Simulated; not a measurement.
Program: an electronic-structure code. Geometries: PBE0-D4/def2-TZVP. ΔE: electronic, gas phase. CCSD(T)/CBS is the MP2 limit (def2-TZVPP, def2-QZVPP) plus CCSD(T) − MP2 in def2-TZVPP, frozen cores. This one scheme is used for every species. DFT in def2-TZVPP. One conformer a species, not always the lowest.

`FCCO[SiH3]` + H₂S → `[SiH3]OCCS` + H–F  (substitution at a C–F bond)

`FCCO[SiH3]`:

```xyz
12

F     0.903   -0.398    2.246
C     1.257   -0.960    1.036
C     0.195   -0.711    0.006
O     0.179    0.649   -0.351
Si   -1.147    1.409   -0.959
H     2.205   -0.514    0.721
H     1.388   -2.037    1.185
H    -0.776   -1.029    0.412
H     0.413   -1.334   -0.873
H    -0.803    2.845   -1.045
H    -1.493    0.885   -2.310
H    -2.320    1.194   -0.068
```

H₂S:

```xyz
3

S     0.233   -0.422   -0.390
H     0.494    0.873   -0.158
H    -0.727   -0.451    0.548
```

`[SiH3]OCCS`:

```xyz
13

Si    0.287    2.094   -1.055
O     0.229    0.981    0.155
C     0.023   -0.394   -0.086
C     0.031   -1.123    1.239
S    -0.172   -2.908    1.050
H     1.394    1.788   -2.003
H    -0.991    2.103   -1.821
H     0.509    3.406   -0.406
H     0.809   -0.802   -0.734
H    -0.939   -0.554   -0.592
H    -0.733   -0.719    1.905
H     0.998   -0.989    1.728
H    -1.444   -2.882    0.622
```

H–F:

Cartesian coordinates in Å:
```
F 0.315 0.329 0.068
H -0.315 -0.329 -0.068
```

Problem. Is it downhill or uphill in electronic energy at CCSD(T)/CBS, and by how much? (Best estimate.)

Solution. Computed: Downhill: ΔE = -9.7 kcal/mol.

Problem. What do these levels give: r2SCAN0-D4, BHLYP-D4, ωB97X-V, PBE-QIDH, r2SCAN, PBE0, r2SCANh, RPA@PBE/def2-TZVPP, CCSD/def2-TZVPP, CCSD(T)/def2-TZVPP, HF/def2-QZVPP, MP2/CBS(def2)? (Estimate.)

Solution. The program gave: r2SCAN0-D4 -7.3, BHLYP-D4 -5.9, ωB97X-V -6.0, PBE-QIDH -9.0, r2SCAN -6.2, PBE0 -7.1, r2SCANh -6.5, RPA@PBE/def2-TZVPP -6.7, CCSD/def2-TZVPP -7.4, CCSD(T)/def2-TZVPP -8.3, HF/def2-QZVPP -2.6, MP2/CBS(def2) -12.7 kcal/mol.

Problem. What do rigid-rotor, harmonic-oscillator terms from PBE0-D4/def2-TZVP frequencies (298.15 K, 1 bar) make of the CCSD(T)/CBS value? (Estimate.)

Solution. The program gave: ΔZPE = +0.7 kcal/mol, ΔH = -8.8 kcal/mol, ΔS = -13 J/(mol·K), ΔG = -7.8 kcal/mol. Modes under 50 cm⁻¹ make the entropy rough.

Largest T1 diagnostic among the species: 0.011.

The D4 term adds −1.8 kcal/mol with B3LYP and −1.0 kcal/mol with PBE0; it sums over pairs of atoms, weighted by their polarisabilities, and B3LYP, whose exchange is more repulsive, gets the larger term. At CCSD(T), def2-SVP lies +5.5 kcal/mol from the extrapolated value and def2-TZVPP +1.5 kcal/mol. From BLYP to BHLYP (50 % exact exchange), in def2-TZVPP and without D4, ΔE moves by −0.7 kcal/mol.

B3LYP here is the variant with VWN-RPA as its local correlation; programs differ in this.

Wall times of runs on species here (2 to 13 atoms): PBE0-D4/def2-TZVPP single point (4 runs), 0.15 to 4.9 s each on 2 to 4 threads; CCSD(T)/def2-SVP single point (4 runs), 0.15 to 9.6 s each on 2 to 4 threads; CCSD(T)/def2-QZVPP single point (2 runs), 0.75 to 8 s each on 2 threads; wB97X-V/def2-TZVPP single point (4 runs), 0.4 to 12 s each on 2 to 4 threads; MP2/def2-QZVPP single point (2 runs), 30 to 41 s each on 4 threads; CCSD(T)/def2-TZVPP single point (4 runs), 0.25 s to 5.9 min each on 2 to 4 threads. The processor was Arm Neoverse V1 (where recorded). Some hosts were shared, so the times are rough. The program was a development build.
